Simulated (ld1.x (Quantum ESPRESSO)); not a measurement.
# Building the TM potential for iodine (I) (PBE, scalar-relativistic).

* Element: I
* Generator: ld1.x (Quantum ESPRESSO) 7.5
* Type: norm-conserving Troullier–Martins (Kleinman–Bylander form)
* Functional: PBE
* Relativity: scalar-relativistic
* Frozen core: [Kr]
* Valence charge: 17
* Reference configuration: 4d10 5s2 5p5
* Partial waves: 5s (bound): rc 1.55 bohr; 5p (bound): rc 1.80 bohr; 4d (bound): rc 1.55 bohr; 4f channel at 0.1 Ry: rc 1.35 bohr
* Local potential: all-electron potential smoothed inside 1.10 bohr (lloc = -1)
* Core correction: none

All-electron outer shells of the reference configuration (PBE, scalar-relativistic, ld1.x):

| shell | level (eV) | outermost node (bohr) | outermost maximum (bohr) |
| --- | --- | --- | --- |
| 4s | -180.60 | 0.37 | 0.68 |
| 4p | -127.57 | 0.37 | 0.72 |
| 4d | -50.28 | 0.35 | 0.78 |
| 5s | -17.41 | 0.88 | 1.70 |
| 5p | -7.09 | 0.96 | 2.02 |

Results:

```
Cutoffs needed           : 100 Ry and 160 Ry (the cutoffs (Ry, on a coarse ladder) from which the occupation-weighted sum of valence levels, in a spherical-Bessel basis at the reference potential, stays within 10 and 1 mRy of its value at 400 Ry)
Ghost test               : ghost states, extra bound levels that the all-electron valence spectrum of the same l lacks: s at -247.0 eV, p at -80.9 eV; a true bound ghost makes a file unfit for plane-wave use (spherical-Bessel basis up to 400 Ry, 20 bohr box)
Largest excitation error : +38 meV (all-electron minus pseudo) for 4d10 5s2 5p1, out of 7 test configurations
```

Generation and tests took about 1.6 s on one core of a shared server CPU.
